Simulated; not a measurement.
Ionisation ladder of samarium, from Sm XXIII to Sm XLIV. Each ion is in the ground configuration listed by NIST, and IE = E(next ion) - E(this ion). Calculated with a radial shooting solver on a logarithmic mesh with Libxc functionals: scalar-relativistic Kohn-Sham, LDA (Slater exchange, VWN5 correlation), spin-polarised, spherical densities, finite nucleus; open shells are filled with parallel spins first (spin-orbit coupling, left out, can overturn this in heavy ions); Fermi nuclear charge, rms radius 5.0819 fm.

species         configuration  E (hartree)  IE, Delta-SCF (eV)  -e(HOMO) (eV)     HOMO  <r> HOMO (bohr)  IE, NIST (eV)       kind  error (eV)
Sm XXIII             [Kr] 4d4  -10214.1563              702.94         683.98    4d up            0.577            702     theory        +0.9
Sm XXIV              [Kr] 4d3  -10188.3236              741.72         722.51    4d up            0.571            742     theory        -0.3
Sm XXV               [Kr] 4d2  -10161.0657              780.99         761.55    4d up            0.564            782     theory        -1.0
Sm XXVI              [Kr] 4d1  -10132.3648              820.69         801.05    4d up            0.558            822     theory        -1.3
Sm XXVII                 [Kr]  -10102.2048              988.36         968.53       4p            0.545            976     theory       +12.4
Sm XXVIII   [Ar] 3d10 4s2 4p5  -10065.8831              1028.9         1009.1  4p down            0.541           1016     theory       +12.9
Sm XXIX     [Ar] 3d10 4s2 4p4  -10028.0712              1069.2         1049.6  4p down            0.537           1060     theory        +9.2
Sm XXX      [Ar] 3d10 4s2 4p3   -9988.7786              1120.2         1099.6    4p up            0.532           1103     theory       +17.2
Sm XXXI     [Ar] 3d10 4s2 4p2   -9947.6126              1162.1         1141.6    4p up            0.528           1180     theory       -17.9
Sm XXXII    [Ar] 3d10 4s2 4p1   -9904.9047              1203.8         1183.5    4p up            0.524           1226     theory       -22.2
Sm XXXIII       [Ar] 3d10 4s2   -9860.6671              1340.7         1320.9       4s            0.509           1332     theory        +8.7
Sm XXXIV        [Ar] 3d10 4s1   -9811.3979              1387.4         1367.7    4s up            0.506         1381.6  semi-emp.        +5.9
Sm XXXV             [Ar] 3d10   -9760.4115              2382.1         2334.2       3d            0.224           2371     theory       +11.1
Sm XXXVI             [Ar] 3d9   -9672.8723              2480.6         2432.1  3d down            0.221           2466     theory       +14.6
Sm XXXVII            [Ar] 3d8   -9581.7122              2580.3         2531.2  3d down            0.219           2569     theory       +11.3
Sm XXXVIII           [Ar] 3d7   -9486.8889              2681.0         2631.5  3d down            0.217           2676     theory        +5.0
Sm XXXIX             [Ar] 3d6   -9388.3638              2782.6         2732.7  3d down            0.215           2782     theory        +0.6
Sm XL                [Ar] 3d5   -9286.1046              2913.7         2861.9    3d up            0.212           2887     theory       +26.7
Sm XLI               [Ar] 3d4   -9179.0265              3020.3         2967.9    3d up            0.211           3028     theory        -7.7
Sm XLII              [Ar] 3d3   -9068.0315              3128.0         3075.1    3d up            0.209           3137     theory        -9.0
Sm XLIII             [Ar] 3d2   -8953.0790              3236.7         3183.3    3d up            0.207           3253     theory       -16.3
Sm XLIV              [Ar] 3d1   -8834.1326              3346.2         3292.4    3d up            0.205           3363     theory       -16.8

Reference values: NIST Atomic Spectra Database (exp. = measured, semi-emp. = semi-empirical, theory = theoretical value adopted there). The ionisation energy per charge of the ion left behind rises most, in proportion, at Sm XXXV ([Ar] 3d10), from 40.806 to 68.059 eV. Open shells are spherical and high-spin; term and fine-structure splittings are not resolved. Spin-orbit splitting is averaged out at the scalar-relativistic level.

Timing: 23 timed runs behind this took 0.1 to 0.18 s of wall time each (median 0.14 s), on one thread (processor not recorded).
